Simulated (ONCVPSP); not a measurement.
**Sc: ONCV pseudisation with PBE, fully relativistic reference atom.**

scandium (Sc), optimised norm-conserving Vanderbilt (ONCV), made with ONCVPSP 4.0.1 (PBE, fully relativistic). Core [Ne], reference 3s2 3p6 3d1 4s2. Waves: 3s+4s: rc 2.00 bohr, ncon 4, nbas 7, qcut 7.8 1/bohr, 2 projectors; 3p: rc 1.40 bohr, ncon 4, nbas 9, qcut 11.7 1/bohr, 2 projectors, debl 3 Ha; 3d: rc 2.20 bohr, ncon 4, nbas 8, qcut 6.8 1/bohr, 3 projectors, debl 2 Ha. Local part: polynomial inside 1.10 bohr (lpopt 4, dvloc0 4 Ha). Core correction: Teter function, fcfact 3.5, rcfact 1.5.

Open shells are filled in proportion to 2j + 1.

All-electron outer shells of the reference configuration (PBE, scalar-relativistic, ld1.x):

```json
{"shell": "2p", "level (eV)": "-388.26", "outermost node (bohr)": "–", "outermost maximum (bohr)": "0.23"}
{"shell": "3s", "level (eV)": "-55.04", "outermost node (bohr)": "0.42", "outermost maximum (bohr)": "0.92"}
{"shell": "3p", "level (eV)": "-33.63", "outermost node (bohr)": "0.39", "outermost maximum (bohr)": "0.97"}
{"shell": "4s", "level (eV)": "-4.18", "outermost node (bohr)": "1.33", "outermost maximum (bohr)": "3.14"}
{"shell": "3d", "level (eV)": "-3.23", "outermost node (bohr)": "–", "outermost maximum (bohr)": "1.10"}
```

Results:

```json
{
 "Cutoffs needed": "28 Ha and 40 Ha (the cutoffs (Ha) at which the residual kinetic energy of the hardest occupied pseudo-wave falls to 1 and 0.1 mHa per electron)",
 "Ghost test": "no bound ghost flagged; no localised positive-energy state flagged",
 "Configuration tests": "1 of 4 tests not solved or not reliable",
 "rms error of d²Exc/dni dnj": "6.77 mHa without and 4.58 mHa with the model core"
}
```

Generation and tests took about 6.6 s on one core of a shared server CPU.
